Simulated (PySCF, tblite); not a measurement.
Isomers of C5H8F2Si2, one GFN2-xTB conformer each. Single-point energies are computed at PBE0/pcSseg-1 (PySCF, gas phase, no added dispersion term), electronic only.

```tsv
SMILES	GFN2-xTB relative energy (kJ/mol)
C#C[C@@H]1C[SiH2][C@H](F)[Si@@H]1F	20.1
C#C[Si@@H]1C[SiH2][C@@H](F)[C@H]1F	195.1
C#C[C@@H]1C[SiH2][Si@@H](F)[C@H]1F	0.0
C#C[C@@H]1[SiH2][SiH2][C@@H](F)[C@H]1F	162.0
```

Conformers: `[CH:1]#[C:2][C@@H:3]1[CH2:4][SiH2:5][C@H:6]([F:7])[Si@@H:8]1[F:9]` with C2–C3–C4–Si5 -167°, C3–C4–Si5–C6 24°, C4–Si5–C6–F7 127°, Si5–C6–Si8–F9 88°; `[CH:1]#[C:2][Si@@H:3]1[CH2:4][SiH2:5][C@@H:6]([F:7])[C@H:8]1[F:9]` with C2–Si3–C4–Si5 -99°, Si3–C4–Si5–C6 11°, C4–Si5–C6–F7 -163°, Si5–C6–C8–F9 -63°; `[CH:1]#[C:2][C@@H:3]1[CH2:4][SiH2:5][Si@@H:6]([F:7])[C@H:8]1[F:9]` with C2–C3–C4–Si5 -70°, C3–C4–Si5–Si6 -24°, C4–Si5–Si6–F7 -114°, Si5–Si6–C8–F9 -89°; `[CH:1]#[C:2][C@@H:3]1[SiH2:4][SiH2:5][C@@H:6]([F:7])[C@H:8]1[F:9]` with C2–C3–Si4–Si5 -97°, C3–Si4–Si5–C6 5°, Si4–Si5–C6–F7 -156°, Si5–C6–C8–F9 -56°.

Question: What does PBE0/pcSseg-1 give for the same structures?

Answer: 
| SMILES | PBE0/pcSseg-1 E (Eh) | PBE0/pcSseg-1 (kJ/mol) | GFN2-xTB (kJ/mol) | point group |
| --- | --- | --- | --- | --- |
| C#C[C@@H]1C[SiH2][C@H](F)[Si@@H]1F | -973.26568 | 0.0 | 20.1 | C1 |
| C#C[C@@H]1C[SiH2][Si@@H](F)[C@H]1F | -973.26449 | 3.1 | 0.0 | C1 |
| C#C[Si@@H]1C[SiH2][C@@H](F)[C@H]1F | -973.22338 | 111.1 | 195.1 | C1 |
| C#C[C@@H]1[SiH2][SiH2][C@@H](F)[C@H]1F | -973.20195 | 167.3 | 162.0 | C1 |

GFN2-xTB puts C#C[C@@H]1C[SiH2][Si@@H](F)[C@H]1F lowest instead; measured from each level's own lowest isomer, the values differ by up to 84.0 kJ/mol (C#C[Si@@H]1C[SiH2][C@@H](F)[C@H]1F: 195.1 against 111.1). As drawn, the lowest has an Si–F bond, which the highest lacks; the highest has an Si–Si bond, which the lowest lacks. Neighbours about 10 kJ/mol apart or less (C#C[C@@H]1C[SiH2][C@H](F)[Si@@H]1F and C#C[C@@H]1C[SiH2][Si@@H](F)[C@H]1F) can change places with a better method, another conformer or zero-point energy.

Question: Which frontier levels, dipoles and rotational constants go with these structures?

Answer: 
| SMILES | HOMO (eV, PBE0/pcSseg-1) | LUMO (eV) | dipole (D) | A, B, C (MHz) |
| --- | --- | --- | --- | --- |
| C#C[C@@H]1C[SiH2][C@H](F)[Si@@H]1F | -7.49 | -0.31 | 2.86 | 1806, 911.3, 682.7 |
| C#C[C@@H]1C[SiH2][Si@@H](F)[C@H]1F | -7.81 | -0.93 | 2.87 | 1484, 982.8, 878.1 |
| C#C[Si@@H]1C[SiH2][C@@H](F)[C@H]1F | -8.12 | -0.53 | 3.35 | 1566, 850.0, 802.5 |
| C#C[C@@H]1[SiH2][SiH2][C@@H](F)[C@H]1F | -7.72 | -0.44 | 2.31 | 1403, 1039, 866.8 |

Question: What happens when harmonic zero-point energies from GFN2-xTB frequencies are added?

Answer: 
```tsv
SMILES	ZPE (kJ/mol)	electronic (kJ/mol)	with ZPE (kJ/mol)
C#C[C@@H]1C[SiH2][C@H](F)[Si@@H]1F	288.1	0.0	0.0
C#C[C@@H]1C[SiH2][Si@@H](F)[C@H]1F	290.0	3.1	5.0
C#C[Si@@H]1C[SiH2][C@@H](F)[C@H]1F	285.4	111.1	108.4
C#C[C@@H]1[SiH2][SiH2][C@@H](F)[C@H]1F	281.2	167.3	160.4
```

The zero-point energies span 8.8 kJ/mol. The order is unchanged.

Question: As an exercise, what shares would exp(−E/RT) give at 298.15 K from these electronic energies alone (no entropy, no degeneracies)?

Answer: RT = 2.479 kJ/mol: C#C[C@@H]1C[SiH2][C@H](F)[Si@@H]1F 77.8 %, C#C[C@@H]1C[SiH2][Si@@H](F)[C@H]1F 22.2 %, C#C[Si@@H]1C[SiH2][C@@H](F)[C@H]1F under 0.1 %, C#C[C@@H]1[SiH2][SiH2][C@@H](F)[C@H]1F under 0.1 %.

Wall times with 17 atoms in the input: PBE0/pcSseg-1 NMR shielding in PySCF (4 runs), 42 to 90 s each. They ran on one thread of Arm Neoverse N1 or Arm Neoverse V1. The hosts were shared with other jobs, which can slow a run.
